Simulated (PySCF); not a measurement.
# How a change of structure moves an absorption spectrum

Computed, not measured: TDDFT CAM-B3LYP/def2-SVPD, vertical, gas phase, core orbitals frozen in the response in PySCF 2.14.0, density-fitted response routines. Geometries: GFN2-xTB; one conformer of each isolated species. Triplets are in the Tamm–Dancoff approximation. 'Strongest' means the level of largest summed f among the lowest 8 singlets; it needn't be the same kind of state in each.

Parent: `CCN[SiH2]S`, with lowest singlet excitation energy 6.15 eV, HOMO energy -8.38 eV, energy of the strongest computed level 7.38 eV, mean static polarisability 81.1 au, S1–T1 gap 0.36 eV. Its spectrum: 6.15 eV (f 0.015); 6.21 eV (f 0.021); 6.44 eV (f 0.002); 6.61 eV (f 0.023); 7.18 eV (f 0.017).

Problem. How do these changes move the values? H on C replaced by CH3 (`CC(C)N[SiH2]S`); H on C replaced by CH=NH (`[H]/N=C/[C@H](C)N[SiH2]S`); H on C replaced by vinyl (`C=C[C@H](C)N[SiH2]S`); H on C replaced by CH2NH2 (`C[C@@H](CN)N[SiH2]S`).

Solution. 

```csv
change,SMILES,Δ S1 (eV),Δ HOMO (eV),Δ strongest (eV),Δ α (au),Δ S1−T1 (eV)
H on C replaced by CH3,CC(C)N[SiH2]S,+0.04,0.00,0.00,+11.4,+0.04
H on C replaced by CH=NH,[H]/N=C/[C@H](C)N[SiH2]S,-0.79,-0.05,-0.84,+16.3,+0.42
H on C replaced by vinyl,C=C[C@H](C)N[SiH2]S,+0.05,-0.05,+0.05,+22.7,+1.33
H on C replaced by CH2NH2,C[C@@H](CN)N[SiH2]S,-0.02,+0.25,-1.16,+20.0,-0.04
```

S1 falls most with H on C replaced by CH=NH (-0.79 eV), and it rises most with H on C replaced by vinyl (+0.05 eV). S1 is simply the lowest singlet of each species and needn't be the same kind of state throughout. Over these 4 changes the shifts of S1 and of the HOMO–LUMO gap correlate with r = 0.27.

Without π bonds the low states are Rydberg-like; a valence basis with one diffuse set may place them up to an eV too high.

Cost: 5 timed runs behind this (TDDFT CAM-B3LYP/def2-SVPD; inputs of 14 to 19 atoms) took 49 s to 2.2 min of wall time each (median 2 min), on one thread of Arm Neoverse N1. The hosts were shared, so the times are rough.
